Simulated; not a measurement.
Removal energies from the neptunium ion Np+, [Rn] 5f5 7s1, by Delta-SCF beside the eigenvalue of the level emptied. All-electron calculation, scalar-relativistic Kohn-Sham, BLYP, spin-polarised, spherical densities, finite nucleus; Fermi nuclear charge, rms radius of each element as measured or else 0.836 A^(1/3) + 0.57 fm. Program: a radial shooting solver on a logarithmic mesh with Libxc functionals. Open shells are filled with parallel spins first.

removed from             final configuration  Delta-SCF (eV)  -eigenvalue (eV)
7s                                  [Rn] 5f5          11.871             9.132
5f                              [Rn] 5f4 7s1          13.702             7.982
6p                          [Hg] 5f5 6p5 7s1          31.170            26.374
6s            [Xe] 4f14 5d10 5f5 6s1 6p6 7s1          56.623            51.252

Time and hardware: 5 timed runs behind this took 0.36 to 0.57 s of wall time each (median 0.5 s), on one thread (processor not recorded).
